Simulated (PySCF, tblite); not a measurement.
Computed geometry: GFN2-xTB, gas phase. One conformer each, none proved a minimum here. Atom numbers follow the mapped SMILES.

Question: Rank these C–C bonds from shortest to longest.
A. C3–C4 in `[CH:1]#[C:2]/[CH:3]=[CH:4]/[C:5]#[N:6]`
B. C4–C5 in `[CH3:1][S@@:2](=[O:3])[CH2:4][CH2:5][C:6]#[N:7]` with C1–S2–C4–C5 -76°, S2–C4–C5–C6 -156°
C. C3–C4 in `[CH2:1]=[CH:2][C:3]#[C:4][C:5]#[N:6]`
D. C3–C4 in `[N:1]#[C:2][c:3]1[c:4]([Cl:5])[n:6][n:7][n:8]1[SiH3:9]`
E. C4–C5 in `[N:1]#[C:2][C:3](/[CH:4]=[CH:5]\[F:6])=[CH:7]/[SiH3:8]` with C2–C3–C4–C5 -3°
F. C3–C7 in `[CH:1]#[C:2][C@@:3]1([CH:4]=[CH2:5])[SiH2:6][C@@H:7]1[CH3:8]` with C2–C3–C4–C5 10°
G. C4–C5 in `[CH3:1][CH2:2][O:3][C@@H:4]([CH2:5][CH3:6])[C:7]([F:8])=[C:9]([F:10])[F:11]` with C1–C2–O3–C4 173°, C2–O3–C4–C5 163°, O3–C4–C5–C6 60°, O3–C4–C7–F8 157°

Answer: C (1.213 Å), E (1.330 Å), A (1.342 Å), D (1.396 Å), B (1.521 Å), G (1.540 Å), F (1.552 Å).

- 1.213 Å: drawn triple, both ends alkyne carbon
- 1.330 Å: drawn double, alkene CH carbon to vinylic C–F carbon
- 1.342 Å: drawn double, both ends alkene CH carbon
- 1.396 Å: aromatic, substituted aromatic carbon to aromatic C–Cl carbon, in a 5-membered ring
- 1.521 Å: drawn single, sp3 carbon bound to sulfur to sp3 carbon next to a nitrile
- 1.540 Å: drawn single, sp3 carbon bound to oxygen to chain CH2 carbon
- 1.552 Å: drawn single, both ends sp3 carbon bound to silicon, in a 3-membered ring

Question: Order these C–C–C angles, narrowest first.
A. C1–C2–C3 in `[CH:1]#[C:2]/[CH:3]=[CH:4]/[C:5]#[N:6]`
B. C2–C3–C4 in `[CH:1]#[C:2]/[CH:3]=[CH:4]\[C:5]#[N:6]`
C. C2–C3–C4 in `[N:1]#[C:2][c:3]1[c:4]([Cl:5])[n:6][n:7][n:8]1[SiH3:9]`
D. C2–C3–C4 in `[N:1]#[C:2][C:3](/[CH:4]=[CH:5]\[F:6])=[CH:7]/[SiH3:8]` with C2–C3–C4–C5 -3°
E. C1–C2–C3 in `[CH:1]#[C:2][C@@:3]1([CH:4]=[CH2:5])[SiH2:6][C@@H:7]1[CH3:8]` with C2–C3–C4–C5 10°
F. C4–C5–C6 in `[CH3:1][S@@:2](=[O:3])[CH2:4][CH2:5][C:6]#[N:7]` with C1–S2–C4–C5 -76°, S2–C4–C5–C6 -156°

Answer: F (111.2°), D (119.0°), B (123.4°), C (131.8°), E (178.0°), A (179.7°).
